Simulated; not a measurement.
A set of 12 reactions (group exchange), with CCSD(T)/CBS values in kJ/mol:

```json
{"reaction": "`[NH]=[W](=[NH])([NH2])[Cl]` + CH₄ → `[CH3][W](=[NH])(=[NH])[Cl]` + NH₃", "ΔE": "83.8"}
{"reaction": "`CC[Te]B(O)O` + `C[SiH3]` → `C[SiH2][Te]B(O)O` + `CC`", "ΔE": "-98.6"}
{"reaction": "`[GeH3][CH2]CBr` + `B[CH2][AlH2]` → `B[CH2][AlH][GeH3]` + `CCBr`", "ΔE": "-47.7"}
{"reaction": "`C[SiH]([SiH3])[SiH3]` + `CF` → `FC[SiH]([SiH3])[SiH3]` + CH₄", "ΔE": "12.8"}
{"reaction": "`[BH2][GaH2]` + `OBCCl` → `BC(Cl)BO` + `[GaH3]`", "ΔE": "-25.3"}
{"reaction": "`C[SiH]([SiH3])I` + `C=CF` → `C/C=C\\F` + `[SiH3][SiH2]I`", "ΔE": "38.5"}
{"reaction": "`CO[SiH2][O][GeH3]` + CH₄ → `C[SiH2][O][GeH3]` + CH₃OH", "ΔE": "111.8"}
{"reaction": "`O=C[SiH]([SiH3])Cl` + `C[SiH2][AlH][F]` → `C[SiH2][Al]([F])[SiH3]` + `O=C[SiH2]Cl`", "ΔE": "-3.6"}
{"reaction": "`CO[SiH](C)S` + `COCO` → `CO[SiH](C)O` + `COCS`", "ΔE": "-51.9"}
{"reaction": "`C[Si](O)([SiH3])S` + `C=C=C(O)Cl` → `C[SiH](O)S` + `C=C=C(Cl)O[SiH3]`", "ΔE": "-88.9"}
{"reaction": "`CO[BH][ZnH]` + `O[SiH3]` → `O[SiH2][BH][ZnH]` + CH₃OH", "ΔE": "151.4"}
{"reaction": "`CO[SiH](C)S` + SiH₄ → `CO[SiH]([SiH3])S` + CH₄", "ΔE": "2.9"}
```

Gas-phase electronic energies from the program, PBE0-D4/def2-TZVP geometries. CCSD(T)/CBS is the MP2 limit (def2-TZVPP, def2-QZVPP) plus CCSD(T) − MP2 in def2-TZVPP, frozen cores. This one scheme is used for every species. DFT in def2-TZVPP. B3LYP here is the variant with VWN-RPA as its local correlation; programs differ in this. def2 core potentials past Kr. For Br, Ga, Ge, I, Te, W outer-core shells are correlated without core-valence functions, which leaves a few kJ/mol of doubt a bond. Scalar relativity is left out up to krypton. One conformer a species, not always the lowest.

Task: Give the mean, mean absolute and largest difference (level minus CCSD(T)/CBS, kJ/mol) for: PBE-D4, r2SCAN-D4, PBE0-D4, B3LYP-D4, r2SCAN, PBE0, B3LYP, HF/def2-TZVPP, MP2/def2-TZVPP, HF/def2-QZVPP, MP2/def2-QZVPP, SCS-MP2/def2-QZVPP, HF/CBS(def2), CCSD/CBS(def2). (Best estimate.)

Result: the program gave:
```
             level  mean  mean absolute  largest
            PBE-D4  -0.8            7.3     26.1
         r2SCAN-D4  -0.3            3.7      7.3
           PBE0-D4  -1.2            6.3     18.9
          B3LYP-D4   0.4            3.4      7.7
            r2SCAN  -0.4            3.6     -7.2
              PBE0  -1.5            6.2     17.3
             B3LYP  -0.2            3.1      8.5
     HF/def2-TZVPP  -0.5            7.0    -22.7
    MP2/def2-TZVPP   0.9            4.2      9.5
     HF/def2-QZVPP  -0.6            7.3    -24.7
    MP2/def2-QZVPP   0.6            4.4     -8.8
SCS-MP2/def2-QZVPP   0.7            4.3    -12.6
      HF/CBS(def2)  -0.6            7.4    -25.0
    CCSD/CBS(def2)  -0.4            1.3     -3.1
```

The largest T1 diagnostic in the set is 0.020, for `[CH3][W](=[NH])(=[NH])[Cl]` (customary mark 0.02).

CCSD(T)/CBS is a level of theory with its own doubt, and the functionals carry their triple-zeta basis error, so these figures describe this set and don't rank the functionals.

Wall-clock times of runs on species here (4 to 14 atoms): PBE-D4/def2-TZVPP single point (43 runs), 0.3 to 15 s each on 2 to 4 threads, plus one NVIDIA H100 GPU for 6 of the runs; B3LYP-D4/def2-TZVPP single point (43 runs), 0.4 to 20 s each on 2 to 4 threads, plus one NVIDIA H100 GPU for 6 of the runs; r2SCAN-D4/def2-TZVPP single point (43 runs), 0.6 to 18 s each on 2 to 4 threads, plus one NVIDIA H100 GPU for 6 of the runs; CCSD(T)/def2-TZVPP single point (41 runs), 0.55 s to 7.9 min each on 2 to 4 threads, plus one NVIDIA H100 GPU for 9 of the runs; PBE0-D4/def2-TZVP relaxation (43 runs), 0.85 s to 4.1 min each on 2 to 4 threads, plus one NVIDIA H100 GPU for 7 of the runs; PBE0-D4/def2-TZVP vibrational analysis (26 runs), 1.7 s to 10 min each on 2 to 4 threads. They ran on various AMD EPYC, Arm Neoverse and Intel Xeon processors (where recorded). Some hosts and some GPUs were shared, so the times are rough. The program was a development build.
